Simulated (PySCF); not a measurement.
## Partial charges of Cu(SMe2)(CN)

Compound: Cu(SMe2)(CN), C3H6CuNS (singlet state).
Structure used (PBE0-D3(BJ)/def2-SVP), in Å, numbered top down from 1:
```xyz
12
C3H6CuNS angstrom
Cu     0.6187   -0.6893   -1.5221
S      0.5294   -0.6059    0.6997
C     -1.2454   -0.7063    1.0365
C      0.8587    1.1358    1.0593
H     -1.8064    0.0167    0.4295
H     -1.4265   -0.5351    2.1069
H     -1.5605   -1.7249    0.7743
H      0.2231    1.7943    0.4524
H      0.7014    1.3254    2.1305
H      1.9123    1.3176    0.8117
C      0.6502   -0.7080   -3.3814
N      0.6603   -0.7031   -4.5462
```

Density: PBE0/pcSseg-1 (pcSseg-2 on Cu) (PySCF); schemes: Mulliken, IAO, Hirshfeld and ESP-fitted. Isolated species at its PBE0-D3(BJ)/def2-SVP geometry, gas phase.

For which atoms does the sign change between the 4 schemes (beyond +0.03 e in one, beyond −0.03 e in another)?

S2.

Do the Mulliken, IAO, Hirshfeld and ESP-fitted schemes agree on where the charge is highest?

The schemes don't all agree: Mulliken H7 and H10 (+0.182); IAO Cu1 (+0.474); Hirshfeld Cu1 (+0.215); ESP-fitted Cu1 (+0.297).

Tabulate the Mulliken, IAO, Hirshfeld and ESP-fitted charges.

In e:

| atom | environment | Mulliken | IAO | Hirshfeld | ESP-fitted |
| --- | --- | --- | --- | --- | --- |
| Cu1 | copper bonded to C and S | +0.144 | +0.474 | +0.215 | +0.297 |
| S2 | sulfur bonded to 2 C and Cu | -0.051 | +0.165 | +0.116 | -0.013 |
| C3 | carbon bonded to S and 3 H | -0.360 | -0.506 | -0.102 | -0.405 |
| C4 | carbon bonded to S and 3 H | -0.360 | -0.506 | -0.102 | -0.431 |
| H5 | hydrogen on C3 | +0.170 | +0.166 | +0.059 | +0.165 |
| H6 | hydrogen on C3 | +0.167 | +0.165 | +0.059 | +0.184 |
| H7 | hydrogen on C3 | +0.182 | +0.181 | +0.066 | +0.186 |
| H8 | hydrogen on C4 | +0.170 | +0.166 | +0.059 | +0.176 |
| H9 | hydrogen on C4 | +0.167 | +0.165 | +0.059 | +0.188 |
| H10 | hydrogen on C4 | +0.182 | +0.181 | +0.066 | +0.193 |
| C11 | carbon bonded to Cu and N | -0.135 | -0.358 | -0.202 | -0.157 |
| N12 | nitrogen bonded to C | -0.276 | -0.294 | -0.292 | -0.381 |

Mean size of the charges over all atoms: IAO 0.277 e, ESP-fitted 0.231 e, Mulliken 0.197 e, Hirshfeld 0.116 e. Each set sums to the total charge, 0, to within 0.001 e. The Hirshfeld scheme divides the density at each point in proportion to the densities of the neutral, spherically averaged free atoms.

How many electrons does the Hirshfeld scheme count on Cu1?

Z − q = 29 − (+0.215) = 28.785.

Sum the charges by element, for elements with more than one atom.

```
element  atoms  Mulliken     IAO  Hirshfeld  ESP-fitted
      C      3    -0.855  -1.371     -0.406      -0.993
      H      6    +1.038  +1.025     +0.368      +1.091
```

How closely do the schemes follow one another over all atoms?

Correlation coefficient and root-mean-square difference: Mulliken with ESP-fitted 0.98, 0.061 e; IAO with ESP-fitted 0.95, 0.103 e; Mulliken with IAO 0.91, 0.144 e; IAO with Hirshfeld 0.87, 0.203 e; Hirshfeld with ESP-fitted 0.83, 0.164 e; Mulliken with Hirshfeld 0.76, 0.143 e.

Timing: the PBE0/pcSseg-1 Cu:pcSseg-2 NMR shielding run behind this (12 atoms in its input) took 46 s (wall time) on one thread of Intel Xeon 6975P-C, with a peak memory of 1 GiB. The host was shared, so the time is rough.
